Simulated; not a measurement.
Isolated molecules relaxed with PBE0-D4/def2-TZVP; ΔE leaves out vibrations. CBS: MP2 limit from def2 TZ/QZ plus the TZ coupled-cluster correction, frozen cores. DFT in def2-TZVPP. B3LYP here is the variant with VWN-RPA as its local correlation; programs differ in this. Each species was taken in one conformer, which may not be the lowest.

Reaction (redistribution): `BN=CC` + `CO[CH2][AlH][SiH3]` → `[BH2][AlH][CH2]OC` + `C/C=N\[SiH3]`

| level | ΔE (kJ/mol) | difference from CCSD(T)/CBS |
| --- | --- | --- |
| PBE-D4 | 137.9 | 8.1 |
| r2SCAN-D4 | 132.4 | 2.6 |
| PBE0-D4 | 137.5 | 7.7 |
| B3LYP-D4 | 136.7 | 6.9 |
| ωB97X-V | 131.6 | 1.8 |
| ωB97M-V | 130.0 | 0.2 |
| B2PLYP | 136.3 | 6.5 |
| r2SCAN | 132.8 | 3.0 |
| PBE0 | 139.8 | 10.0 |
| B3LYP | 142.0 | 12.2 |
| HF/def2-TZVPP | 133.8 | 4.0 |
| SCS-MP2/def2-TZVPP | 129.8 | 0.0 |
| SCS-MP2/def2-QZVPP | 128.4 | -1.4 |
| HF/CBS(def2) | 132.4 | 2.6 |
| MP2/CBS(def2) | 128.0 | -1.8 |
| CCSD/CBS(def2) | 130.8 | 1.0 |
| CCSD(T)/CBS | 129.8 | 0 |

Largest T1 diagnostic among the species: 0.015.

The D4 term adds −5.3 kJ/mol with B3LYP and −2.4 kJ/mol with PBE0; it sums over pairs of atoms, weighted by their polarisabilities, and B3LYP, whose exchange is more repulsive, gets the larger term.

CCSD(T)/CBS has its own doubt, a few kJ/mol and more with outer-core shells, so smaller differences from it don't rank the levels.

Wall-clock times of runs on species here (10 to 14 atoms): PBE0-D4/def2-TZVPP single point (4 runs), 1.2 to 4.6 s each; r2SCAN-D4/def2-TZVPP single point (4 runs), 1.9 to 7 s each; MP2/def2-QZVPP single point (4 runs), 9.5 to 36 s each; CCSD(T)/def2-TZVPP single point (4 runs), 53 s to 18 min each. They ran on 2 to 4 threads of various AMD EPYC, Arm Neoverse and Intel Xeon processors. The hosts were shared with other jobs. The program was a development build.
